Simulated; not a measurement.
Gas-phase electronic energies from the program, PBE0-D4/def2-TZVP geometries. CCSD(T)/CBS is the MP2 limit (def2-TZVPP, def2-QZVPP) plus CCSD(T) − MP2 in def2-TZVPP, frozen cores. This one scheme is used for every species. DFT in def2-TZVPP. B3LYP here is the variant with VWN-RPA as its local correlation; programs differ in this. HSE06 is defined as in plane-wave codes. One conformer a species, not always the lowest. Close contacts that the SMILES don't draw, and that count in the energies: Cl···Al 2.51 Å in `F[SiH]([AlH2])[AlH][Cl]`.

Consider the formal exchange of groups at the Si–Al bond: `F[SiH]([AlH2])[AlH][Cl]` + `BO` → `OB[SiH](F)[AlH2]` + `[AlH2][Cl]`.

(1) Is it downhill or uphill in electronic energy at CCSD(T)/CBS, and by how much? (An estimate is asked.)

(2) What do these levels give: PBE-D4, r2SCAN-D4, B97M-V, B3LYP-D4, BHLYP-D4, ωB97M-V, PBE-QIDH, HSE06, BHLYP, MP2/def2-SVP, CCSD/def2-SVP, CCSD(T)/def2-SVP? (An estimate is asked.)

Largest T1 diagnostic among the species: 0.014.

## Answers

(1) Computed: Uphill: ΔE = +10.9 kcal/mol.

(2) The program gave: PBE-D4 13.5, r2SCAN-D4 11.8, B97M-V 8.3, B3LYP-D4 10.1, BHLYP-D4 9.9, ωB97M-V 11.5, PBE-QIDH 11.7, HSE06 11.9, BHLYP 7.7, MP2/def2-SVP 8.9, CCSD/def2-SVP 8.0, CCSD(T)/def2-SVP 8.7 kcal/mol.

Leaving LDA and LC-ωPBE aside and taking each functional with its dispersion term where it has one, the values spread over 5.2 kcal/mol, from B97M-V to PBE-D4. LDA lies +3.2 kcal/mol from PBE without D4. In def2-TZVPP, CCSD(T) changes the Hartree–Fock value by +6.6 kcal/mol (the triples alone add +1.3 kcal/mol) and MP2 changes it by +7.2 kcal/mol.

Wall times of runs on species here (4 to 10 atoms): PBE-D4/def2-TZVPP single point (4 runs), 0.5 to 3.3 s each; r2SCAN-D4/def2-TZVPP single point (4 runs), 1.2 to 7 s each; CCSD(T)/def2-QZVPP single point (2 runs), 4.3 to 37 s each; PBE0-D4/def2-TZVP vibrational analysis (4 runs), 2.9 s to 2.7 min each. They ran on 2 to 4 threads of various AMD EPYC and Arm Neoverse processors (where recorded). Some hosts were shared with other jobs. The program was a development build.
